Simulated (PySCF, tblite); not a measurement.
Complex of arsenic trifluoride and phosphine

A gas-phase complex of arsenic trifluoride and phosphine; neutral, singlet. The structure comes from a short search (6 tight-binding starts) and was relaxed by PBE0-D3(BJ)/def2-SVPD; another way of binding may lie lower. Frequencies by PBE0-D3(BJ)/def2-SVPD show no clear imaginary mode.

Parts: 1 = arsenic trifluoride (F[As](F)F), atoms 1–4; 2 = phosphine (P), atoms 5–8.

```csv
atom,part,x (Å),y (Å),z (Å)
F1,1,0.383,1.636,-0.251
As2,1,0.145,0.203,0.724
F3,1,-1.352,-0.233,-0.060
F4,1,1.165,-0.797,-0.275
P5,2,-0.570,-2.805,1.794
H6,2,-0.623,-3.606,0.620
H7,2,0.078,-3.786,2.598
H8,2,-1.885,-3.128,2.234
```

```
    contact  kind (by geometry)  distance (Å)  angle (°)
F1–As2···P5      pnictogen bond         3.272        165
```

Interaction energies are complex less parts, with the parts frozen as they stand in it; counterpoise-corrected, in kcal/mol (PySCF).

Q: How strongly do the parts interact, level by level?

A: 
| level | interaction | superposition error removed |
| --- | --- | --- |
| wB97M-D3(BJ)/def2-TZVPD | -3.07 | -0.15 |
| PBE0-D3(BJ)/def2-TZVPD | -4.32 | -0.13 |
| RI-MP2/def2-TZVPD | -2.69 | -0.93 |

Q: What holds them together? Decompose the wB97M-D3(BJ)/def2-TZVPD energy: frozen parts, their antisymmetrised product, then relaxation.

A: electrostatic -9.9, Pauli repulsion +12.9, orbital relaxation -4.9, dispersion correction -1.4 kcal/mol, which sum to the value before the counterpoise correction; the Pauli term holds the exchange-correlation of the frozen density too. Of the attraction, 61 % is electrostatic, 30 % is orbital relaxation, 8 % is dispersion correction.

The parts were also relaxed and run alone, at the levels used for the complex: shieldings by PBE0/pcSseg-2; core levels by delta-SCF with SCAN, pcX-2 on the ionised atom and pcseg-1 elsewhere, spin-free X2C (2p3/2 is the spin-free 2p value less a third of a first-order spin-orbit splitting).

Values alone: F1–As2 bond (Å): 1.737; shielding of As2 (ppm): 1022.4; shielding of P5 (ppm): 575.9; shielding of F1 (ppm): 200.3; F1 1s core level (eV): 692.72; F3 1s core level (eV): 692.72; P5 2p3/2 core level (eV): 137.09.

Q: What does binding change?

A: 
```
                property   alone  in the complex  change
         F1–As2 bond (Å)   1.737           1.750  +0.013
  shielding of As2 (ppm)  1022.4          1046.9   +24.5
   shielding of P5 (ppm)   575.9           549.7   -26.1
   shielding of F1 (ppm)   200.3           204.6    +4.4
   F1 1s core level (eV)  692.72          691.76   -0.96
   F3 1s core level (eV)  692.72          692.04   -0.69
P5 2p3/2 core level (eV)  137.09          137.40   +0.31
```

Q: What are the binding energy from relaxed parts (wB97M-D3(BJ)/def2-TZVPD), and ΔH and ΔG of association at 298.15 K and 1 atm?

A: -2.40 kcal/mol, -1.51 with zero-point energy; ΔH -1.1 and ΔG +6.5 kcal/mol, from harmonic vibrations by PBE0-D3(BJ)/def2-SVPD with low modes damped.

Shieldings and excitations lack spin-orbit coupling, which matters at and next to atoms heavier than Zn.

The 6 runs behind this took 12 min in all, one thread each of Intel Xeon Platinum 8488C on a shared host, launched as `OMP_NUM_THREADS=1 python cluster_run.py task.json out`.
